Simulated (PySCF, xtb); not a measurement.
C6H17N2Si, SMILES CC[N][SiH2]N(CC)CC (connectivity only; charge and spin as stated), charge -1, multiplicity 1.

GFN2-xTB run with xtb 6.7.1 at its own geometry gives an orbital gap of 5.17 eV.

The structure is a stationary point at B3LYP-D3(BJ)/def2-SVPD. The multiplicity is an assumed one; no other spin state was optimised. The isomer is the one that the SMILES or the coordinates give; other isomers of the formula were not compared. The values are those of a single conformer.

What does CAM-B3LYP/def2-SVPD (PySCF) give? (An estimate is asked for; the answer gives what the named calculation found.)

gap 6.17 eV (levels -1.82 and 4.36 eV).
